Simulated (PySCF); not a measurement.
Question: Give a PBE0-D3(BJ)/def2-SVP geometry of InChI=1S/C8/c1-3-5-7-8-6-4-2. (Triplet state.)

Answer: 
```
atom  x, y, z in Å
C1     4.107    1.072    1.575
C2     2.927    0.763    1.121
C3     1.753    0.460    0.667
C4     0.592    0.162    0.216
C5    -0.576   -0.134   -0.234
C6    -1.739   -0.430   -0.683
C7    -2.915   -0.728   -1.134
C8    -4.099   -1.028   -1.585
```

Orientation and origin are arbitrary. Atoms count from 1 in this order. The C–C distances run from 1.281 Å (C5=C6, drawn double) to 1.302 Å (C7=C8, drawn double), a spread of 0.021 Å.

Bonds between heavy atoms (Å): C1=C2 1.302, C2=C3 1.294, C3=C4 1.281, C4=C5 1.287, C5=C6 1.281, C6=C7 1.294, C7=C8 1.302.

Method used: PBE0-D3(BJ)/def2-SVP geometry optimisation, gas phase (PySCF).

Point group: D∞h (every atom within 0.08 Å of its image). No PBE0-D3(BJ)/def2-SVP frequencies stand behind this structure, so it isn't proved a minimum. ⟨S²⟩ = 2.090 (exact for a triplet: 2.00).

Run time: the PBE0-D3(BJ)/def2-SVP geometry optimisation behind this (8 atoms in its input) took 52 s on one thread of Arm Neoverse V1, with a peak memory of 0.43 GiB. The host was shared with other jobs, which can slow a run.
